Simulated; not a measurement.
Reactions of `CC1=NCO1`.

Calculated with an electronic-structure code (gas phase, PBE0-D4/def2-TZVP geometries, no zero-point term in ΔE). CBS: MP2 limit from def2 TZ/QZ plus the TZ coupled-cluster correction, frozen cores. This one scheme is used for every species. DFT in def2-TZVPP. Triplets are unrestricted, without spin–orbit coupling. For Se outer-core shells are correlated without core-valence functions, which leaves a few kJ/mol of doubt a bond. Scalar relativity is left out up to krypton. One conformer a species, not always the lowest.

| reaction | PBE0-D4 (kJ/mol) | B2PLYP (kJ/mol) | ωB97X-V (kJ/mol) |
| --- | --- | --- | --- |
| `CC1=NCO1` → `C=C(O)C=N` | -36 | -49 | -25 |
| `CC1=NCO1` → `CCOC#N` | 0 | -29 | -7 |
| `CC1=NCO1` → `OC1=NCC1` | -22 | -17 | -16 |
| `CC1=NCO1` + H₂Se → `[SeH]C1=NCO1` + CH₄ | 22 | 19 | 25 |
| `CC1=NCO1` → `C1=NCO1` + `[CH2]` (triplet) | 474 | 466 | 486 |
| `CC1=NCO1` + H–F → `FC1=NCO1` + CH₄ | 31 | 30 | 27 |
| `CC1=NCO1` → `N=CC1CO1` | 57 | 53 | 57 |
| `CC1=NCO1` + `COCOC=O` → `COCOC(C)=O` + `C1=NCO1` | 9 | 10 | 7 |
| `CC1=NCO1` + `CCC(C)O` → `CC(C)C(C)O` + `C1=NCO1` | 41 | 41 | 38 |
| `CC1=NCO1` → `NCC=C=O` | -10 | -23 | -3 |

Problem. Give the CCSD(T)/CBS values in the same order. (Best estimate.)

Solution. The program gave: -46, -18, -20, 23, 473, 45, 53, 6, 34, -11 kJ/mol.

Largest T1 diagnostic: 0.015, for `C1=NCO1`.

Wall-clock times of runs on species here (2 to 18 atoms): PBE0-D4/def2-TZVPP single point (17 runs), 0.15 to 4.8 s each on 2 to 4 threads, plus one NVIDIA H100 GPU for 2 of the runs; PBE0-D4/def2-TZVP vibrational analysis (14 runs), 1.2 s to 3.2 min each on 2 to 4 threads. They ran on various AMD EPYC, Arm Neoverse and Intel Xeon processors (where recorded). Some hosts and some GPUs were shared with other jobs. The program was a development build.
